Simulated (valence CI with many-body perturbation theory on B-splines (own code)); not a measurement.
Forbidden lines of Ds⁶⁸⁺

Method: configuration interaction combined with many-body perturbation theory (CI+MBPT): six valence electrons over a frozen Dirac-Fock core [Kr], radial functions for each j: 7 s, 7 p, 8 d, 6 f, 4 g, 1 h, with the one-electron correlation potential Σ1, the two-electron term Σ2, the three-electron term Σ3, Breit, model QED; selected CI, second order for the rest, scaled by the run's own slope (own B-spline code, finite nucleus).

The last digits are not significant, and no measured levels were compared; by estimate large intervals hold to a few tenths of a per cent, small ones and those within an open d or f shell to about a per cent. Among the levels kept, up to 480 cm⁻¹ of a level comes from second order outside the variational space, and about a tenth of that is noise between levels of different J, which matters for small intervals. The list stops below the first excitations out of the core. Only levels of the ground parity were solved; by the run's estimate the other parity begins above the list, which can be wrong where configurations are misplaced.

Lines 1 to 25 of 25 in falling wavelength, among levels below 2003500 cm⁻¹, chosen from the decays that carry over 1 % of a level's rate. Wavelengths and rates use the calculated energies. Electric multipoles are in the length gauge with retardation, E1 and E2 with the static RPA response of the core. M1 uses the relativistic operator with retardation. Weak lines are less certain than strong ones. Lines between different terms over intervals too small for the method are left out, as are lines whose strength nearly cancels. The highest levels of a list are the least certain. Branching is blank where the lifetime is uncertain.

Levels are named by their leading jj configuration (3d3/2^4 stands for four electrons in 3d with j = 3/2), which in mixed levels can hold well under half, so a name can repeat and another be missing. Letters in brackets count levels of one name in rising energy.

| λ vac (Å) | Upper | Lower | Type | A (s⁻¹) | Branch % |
| --- | --- | --- | --- | --- | --- |
| 2289 | (4d3/2^4 4d5/2^2) J=2 | (4d3/2^4 4d5/2^2) J=4 | E2 | 1.61e-02 | 100.0 |
| 925.7 | (4d3/2^3 4d5/2^3) J=0 | (4d3/2^3 4d5/2^3) J=1 [a] | M1 | 1.48e+04 |  |
| 891.5 | (4d3/2^4 4d5/2^2) J=0 | (4d3/2^4 4d5/2^2) J=2 | E2 | 7.04e+00 | 100.0 |
| 577.3 | (4d3/2^3 4d5/2^3) J=4 [b] | (4d3/2^3 4d5/2^3) J=4 [a] | M1 | 5.61e+03 | 1.5 |
| 102.5 | (4d3/2^3 4d5/2^3) J=1 [a] | (4d3/2^4 4d5/2^2) J=0 | M1 | 5.46e+06 | 14.2 |
| 94.35 | (4d3/2^3 4d5/2^3) J=3 [a] | (4d3/2^4 4d5/2^2) J=2 | M1 | 9.07e+06 | 27.8 |
| 91.97 | (4d3/2^3 4d5/2^3) J=1 [a] | (4d3/2^4 4d5/2^2) J=2 | M1 | 3.29e+07 | 85.8 |
| 90.61 | (4d3/2^3 4d5/2^3) J=3 [a] | (4d3/2^4 4d5/2^2) J=4 | M1 | 2.35e+07 | 72.1 |
| 90.49 | (4d3/2^3 4d5/2^3) J=4 [a] | (4d3/2^4 4d5/2^2) J=4 | M1 | 2.81e+07 | 99.9 |
| 89.31 | (4d3/2^3 4d5/2^3) J=1 [b] | (4d3/2^4 4d5/2^2) J=0 | M1 | 1.31e+07 | 94.3 |
| 88.48 | (4d3/2^3 4d5/2^3) J=2 [b] | (4d3/2^4 4d5/2^2) J=0 | E2 | 2.37e+04 | 1.2 |
| 87.31 | (4d3/2^3 4d5/2^3) J=2 [a] | (4d3/2^4 4d5/2^2) J=2 | M1 | 1.74e+07 | 99.7 |
| 86.90 | (4d3/2^3 4d5/2^3) J=5 | (4d3/2^4 4d5/2^2) J=4 | M1 | 6.10e+06 | 99.2 |
| 86.69 | (4d3/2^3 4d5/2^3) J=6 | (4d3/2^4 4d5/2^2) J=4 | E2 | 7.09e+03 | 100.0 |
| 86.56 | (4d3/2^3 4d5/2^3) J=3 [b] | (4d3/2^4 4d5/2^2) J=2 | M1 | 2.80e+06 | 28.8 |
| 83.66 | (4d3/2^3 4d5/2^3) J=0 | (4d3/2^4 4d5/2^2) J=2 | E2 | 1.93e+05 |  |
| 83.41 | (4d3/2^3 4d5/2^3) J=3 [b] | (4d3/2^4 4d5/2^2) J=4 | M1 | 6.81e+06 | 70.2 |
| 81.18 | (4d3/2^3 4d5/2^3) J=1 [b] | (4d3/2^4 4d5/2^2) J=2 | M1 | 7.33e+05 | 5.3 |
| 80.99 | (4d3/2^3 4d5/2^3) J=4 [b] | (4d3/2^4 4d5/2^2) J=2 | E2 | 9.36e+03 | 2.4 |
| 80.71 | (4d3/2^3 4d5/2^3) J=3 [c] | (4d3/2^4 4d5/2^2) J=2 | M1 | 3.42e+06 | 56.1 |
| 80.49 | (4d3/2^3 4d5/2^3) J=2 [b] | (4d3/2^4 4d5/2^2) J=2 | M1 | 1.85e+06 | 93.6 |
| 78.23 | (4d3/2^3 4d5/2^3) J=4 [b] | (4d3/2^4 4d5/2^2) J=4 | M1 | 3.26e+05 | 84.7 |
| 78.23 | (4d3/2^3 4d5/2^3) J=4 [b] | (4d3/2^4 4d5/2^2) J=4 | E2 | 4.15e+04 | 10.8 |
| 77.96 | (4d3/2^3 4d5/2^3) J=3 [c] | (4d3/2^4 4d5/2^2) J=4 | M1 | 2.64e+06 | 43.3 |
| 77.76 | (4d3/2^3 4d5/2^3) J=2 [b] | (4d3/2^4 4d5/2^2) J=4 | E2 | 8.69e+04 | 4.4 |

Cost: the run behind this took 13 min of wall time on one thread of Intel Xeon at 2.3 GHz. The host was shared with other jobs, which can slow a run.
